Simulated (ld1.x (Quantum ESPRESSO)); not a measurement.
## Building the PAW potential for potassium (LDA (PZ), scalar-relativistic).

```
Element                 : K
Generator               : ld1.x (Quantum ESPRESSO) 7.5
Type                    : PAW
Functional              : LDA (PZ)
Relativity              : scalar-relativistic
Frozen core             : [Ar]
Valence charge          : 1
Reference configuration : 3d0.5 4s0.5 4p0
Partial waves           : 4s (bound): rcut 3.40, rcutus 4.25 bohr; 4s channel at 3.45 Ry: rcut 3.40, rcutus 4.25 bohr; 4p (bound, empty): rcut 4.50, rcutus 4.80 bohr; 4p channel at 0.4 Ry: rcut 4.50, rcutus 4.80 bohr; 3d (bound): rcut 3.40, rcutus 4.50 bohr; 3d channel at 0.7 Ry: rcut 3.40, rcutus 4.50 bohr
Local potential         : all-electron potential smoothed inside 3.90 bohr (lloc = -1)
Core correction         : a·sin(br)/r model core, default radius (ld1.x builds one for every PAW set, though the input has nlcc=.false.)
Augmentation charge     : PSQ, inside the norm-conserving radii
```

Q: Does the generator finish with these settings?

A: No. ld1.x (Quantum ESPRESSO) 7.5 stopped with "run_pseudo: Errors in PS-KS equation": the pseudo-atom solver did not find the valence states with the expected number of nodes, which is the usual sign of a ghost state. Before that it printed "Warning: n=1, l=0 expected 0 nodes, found 1".

The run behind this lasted 0.98 s of wall time on one thread (processor not recorded).
